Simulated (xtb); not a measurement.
xtb input (GFN2-xTB):

```bash
xtb mol.xyz --gfn 2 --ohess tight --chrg -1 --uhf 0
```
mol.xyz:
```
3

Si     1.54590539     0.47931015    -0.00846974
C     -0.21446338    -0.07329379     0.02289408
N     -1.35759652    -0.43465606    -0.01814813
```

Output:

```
           -------------------------------------------------
          |                Calculation Setup                |
           -------------------------------------------------

           -------------------------------------------------
          |                 G F N 2 - x T B                 |
           -------------------------------------------------

        Reference                      10.1021/acs.jctc.8b01176
      * Hamiltonian:
        H0-scaling (s, p, d)           1.850000    2.230000    2.230000
        zeta-weighting                 0.500000
      * Dispersion:
        s8                             2.700000
        a1                             0.520000
        a2                             5.000000
        s9                             5.000000
      * Repulsion:
        kExp                           1.500000    1.000000
        rExp                           1.000000
      * Coulomb:
        alpha                          2.000000
        third order                    shell-resolved
        anisotropic                    true
        a3                             3.000000
        a5                             4.000000
        cn-shift                       1.200000
        cn-exp                         4.000000
        max-rad                        5.000000

          ...................................................
          :                      SETUP                      :
          :.................................................:
          :  # basis functions                  18          :
          :  # atomic orbitals                  17          :
          :  # shells                            7          :
          :  # electrons                        14          :
          :  max. iterations                   250          :
          :  Hamiltonian                  GFN2-xTB          :
          :  restarted?                      false          :
          :  GBSA solvation                  false          :
          :  PC potential                    false          :
          :  electronic temp.          300.0000000     K    :
          :  accuracy                    1.0000000          :
          :  -> integral cutoff          0.2500000E+02      :
          :  -> integral neglect         0.1000000E-07      :
          :  -> SCF convergence          0.1000000E-05 Eh   :
          :  -> wf. convergence          0.1000000E-03 e    :
          :  Broyden damping             0.4000000          :
          :  net charge                         -1          :
          :  unpaired electrons                  0          :
          ...................................................

 iter      E             dE          RMSdq      gap      omega  full diag
   1     -6.6401362 -0.664014E+01  0.139E+01    0.00       0.0  T
   2     -6.7328032 -0.926669E-01  0.101E+01    0.00       1.0  T
   3     -6.8417008 -0.108898E+00  0.456E+00    0.00       1.0  T
   4     -6.8523197 -0.106189E-01  0.150E+00    0.01       1.0  T
   5     -6.8524813 -0.161597E-03  0.191E+00    0.01       1.0  T
   6     -6.8521979  0.283408E-03  0.729E-01    0.00       1.0  T
[...]
 q only:        0.588       0.198       0.003
   full:        0.121       0.051       0.003       0.334
molecular quadrupole (traceless):
                xx          xy          yy          xz          yz          zz
 q only:       -6.020      -3.002       2.536      -0.018      -0.006       3.484
  q+dip:       -9.121      -4.532       3.847      -0.024      -0.008       5.274
   full:      -11.209      -5.570       4.728      -0.030      -0.009       6.481

           -------------------------------------------------
          |                Geometry Summary                 |
           -------------------------------------------------

      molecular mass/u    :       54.1029378
   center of mass at/Å    :        0.3907497       0.1161687      -0.0005760
  moments of inertia/u·Å² :        0.1759629E-08   0.8815360E+02   0.8815360E+02
rotational constants/cm⁻¹ :        0.9580222E+10   0.1912302E+00   0.1912302E+00

 * 1 selected distances

     #   Z          #   Z                                           value/Å
     2   6 C        3   7 N                                       1.1912735 (max)

 * 1 distinct bonds (by element types)

   Z      Z             #   av. dist./Å        max./Å        min./Å
   6 C    7 N           1     1.1912735     1.1912735     1.1912735

           -------------------------------------------------
          |               Frequency Printout                |
           -------------------------------------------------
 vibrational frequencies (cm⁻¹)
eigval :        0.00     0.00     0.00     0.00     0.00   224.12
eigval :      224.26   759.54  2006.92
 reduced masses (amu)
   1: 16.31   2: 27.28   3: 20.87   4: 24.53   5: 13.56   6: 13.27   7: 13.27   8: 20.37
   9: 12.87
 IR intensities (km·mol⁻¹)
   1:  7.64   2:  4.74   3: 18.03   4: 12.96   5: 15.78   6: 17.08   7: 17.07   8:101.24
   9:******
 Raman intensities (Ä⁴*amu⁻¹)
   1:  0.00   2:  0.00   3:  0.00   4:  0.00   5:  0.00   6:  0.00   7:  0.00   8:  0.00
   9:  0.00
 output can be read by thermo (or use thermo option).
 writing <g98.out> molden fake output.
 recommended (thermochemical) frequency scaling factor: 1.0
           -------------------------------------------------
          |             Thermodynamic Functions             |
           -------------------------------------------------

cin symmetry found (for desy threshold:  0.10E+00) used in thermo

          ...................................................
          :                      SETUP                      :
          :.................................................:
          :  # frequencies                           4      :
          :  # imaginary freq.                       0      :
          :  linear?                              true      :
          :  only rotor calc.                    false      :
          :  symmetry                              cin      :
          :  rotational number                       1      :
          :  scaling factor                  1.0000000      :
          :  rotor cutoff                   50.0000000 cm⁻¹ :
          :  imag. cutoff                  -20.0000000 cm⁻¹ :
          :.................................................:

    mode    ω/cm⁻¹     T·S(HO)/kcal·mol⁻¹    T·S(FR)/kcal·mol⁻¹   T·S(vib)
   ------------------------------------------------------------------------
       1    224.12    -0.57412 ( 99.75%)    -0.61177 (  0.25%)    -0.57421
       2    224.26    -0.57378 ( 99.75%)    -0.61158 (  0.25%)    -0.57387
   ------------------------------------------------------------------------

   temp. (K)  partition function   enthalpy   heat capacity  entropy
                                   cal/mol     cal/K/mol   cal/K/mol   J/K/mol
Note: The following floating-point exceptions are signalling: IEEE_DENORMAL
normal termination of xtb
 298.15  VIB   2.35                  714.793      4.336      4.095
         ROT  0.108E+04              592.502      1.987     15.874
         INT  0.255E+04             1307.295      6.323     19.969
         TR   0.385E+27             1481.254      4.968     37.870
         TOT                        2788.5489    11.2913    57.8391   241.9990

       T/K    H(0)-H(T)+PV         H(T)/Eh          T*S/Eh         G(T)/Eh
   ------------------------------------------------------------------------
    298.15    0.444384E-02    0.117678E-01    0.274812E-01   -0.157135E-01
   ------------------------------------------------------------------------

         :::::::::::::::::::::::::::::::::::::::::::::::::::::
         ::                  THERMODYNAMIC                  ::
         :::::::::::::::::::::::::::::::::::::::::::::::::::::
         :: total free energy          -6.783410610121 Eh   ::
         ::.................................................::
         :: total energy               -6.767697128447 Eh   ::
         :: zero point energy           0.007323927087 Eh   ::
         :: G(RRHO) w/o ZPVE           -0.023037408760 Eh   ::
         :: G(RRHO) contrib.           -0.015713481673 Eh   ::
         :::::::::::::::::::::::::::::::::::::::::::::::::::::

optimized geometry written to: xtbopt.xyz

           -------------------------------------------------
          | TOTAL ENERGY               -6.767697128447 Eh   |
          | TOTAL ENTHALPY             -6.755929365851 Eh   |
          | TOTAL FREE ENERGY          -6.783410610121 Eh   |
          | GRADIENT NORM               0.000163131726 Eh/α |
          | HOMO-LUMO GAP               0.000000050183 eV   |
           -------------------------------------------------

------------------------------------------------------------------------
------------------------------------------------------------------------
 total:
 SCF:
 ANC optimizer:
 analytical hessian:
```

Note on the state: linear SiCN⁻ has two electrons in a degenerate π pair. With `--uhf 0`, Fermi smearing spreads them evenly over both orbitals, which is why the HOMO-LUMO gap is zero. The energies, frequencies and thermochemistry above belong to this spin-restricted, fractionally occupied state, not to a closed-shell singlet. By Hund's rule the ground state is expected to be a triplet, which this run did not treat.
